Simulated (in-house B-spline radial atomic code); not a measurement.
The outermost shell (largest non-relativistic mean radius) with and without relativity; Dirac values are averaged over j. Computed with a radial B-spline atomic code at the basis-set limit: non-relativistic Hartree-Fock and Dirac-Hartree-Fock, averages of the configuration (point nuclei without relativity, finite nuclei with it).

```csv
ion,configuration,outermost shell,radius non-relativistic (bohr),radius Dirac (bohr),radius change (%),level non-relativistic (eV),level Dirac (eV),spin-orbit splitting (eV)
Zn4+,[Ar] 3d8,3d,0.76406,0.7667,0.34495,-87.223,-86.677,0.4524
Te4+,[Kr] 4d10 5s2,5s,1.9735,1.907,-3.3698,-54.490,-56.493,-
Gd4+,[Xe] 4f6,5p,1.5144,1.4803,-2.256,-72.538,-74.045,5.2247
Rn4+,[Xe] 4f14 5d10 6s2 6p2,6p,2.1763,2.0977,-3.6132,-48.380,-49.802,5.3028
```

Timing: 8 timed runs behind this needed 0.04 to 1.8 s of wall time each (median 0.63 s), on one thread (processor not recorded).
